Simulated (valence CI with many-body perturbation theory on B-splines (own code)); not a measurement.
## Sg2+ in brief

Level of theory: relativistic CI+MBPT: four valence electrons over a frozen Dirac-Fock core [Rn] 5f14, radial functions for each j: 9 s, 9 p, 10 d, 8 f, 5 g, 3 h, 1 i, with the one-electron correlation potential Σ1, the two-electron term Σ2, the three-electron term Σ3, Breit, model QED; selected CI, second order for the rest, scaled by the run's own slope (own B-spline code, finite nucleus).

No measured levels were compared; by estimate terms of the open shell hold to 2 to 4 % of their energy, and close levels can change places; different configurations can be misplaced against each other by 1,000 to 8,000 cm⁻¹. Core correlation moves these levels by up to 13000 cm⁻¹, and in measured spectra 5 to 20 % of such shifts remained as error; rates that hang on mixing are uncertain with them. Among the levels kept, up to 310 cm⁻¹ of a level comes from second order outside the variational space, and about a tenth of that is noise between levels of different J, which matters for small intervals.

Names give the largest LS component (configuration and term), which can be under half, so a name can repeat, a term be missing and a line seem to break the LS rules; names also repeat where a configuration has a term twice.

Rates and lifetimes use the calculated energies. Strong lines usually hold to 10 to 20 %, long lifetimes can be off by a factor of two.

(1) What is the ground level?

(2) Among levels below 49880 cm⁻¹, which E1 lines absorb most strongly from the ground level?

(3) How well does LS coupling describe the low levels?

(4) What is the ionisation energy?

(5) What are the static dipole polarisabilities of the lowest levels?

Answers

(1) 6d3 7s 5F_1, composition 77 % 6d3 7s 5F + 16 % 6d3 7s 3D + 2 % 6d3 7s 3P, g = 0.158.

(2) to 6d2 7s 7p 5G°_2 at 215.1 nm, f = 0.136; to 6d2 7s 7p 5F°_1 at 213.9 nm, f = 0.0217; to 6d2 7s 7p 5G°_2 at 268.5 nm, f = 0.00247.

(3) Among the lowest 20 levels the leading LS term, summed over configurations, holds 56 % on average. For single configurations the figures are 44 % in LS and 53 % in jj coupling. Terms mix most in the J = 2 level at 20710 cm⁻¹, where the leading one holds 33 %.

(4) 25.583 eV; NIST lists 25.8 ± 0.5 eV (semi-empirical).

(5) 6d3 7s 5F_1 24.5 (tensor 0.24); 6d3 7s 5F_2 24.8 (tensor -0.30); 6d4 3P_0 23.3; 6d2 7s2 3F_2 25.5 (tensor 0.82) bohr³, of which the core gives 3.04.

The calculation behind this took 8.1 min of wall time on one thread of Intel Xeon at 2.3 GHz. The host was shared with other jobs.
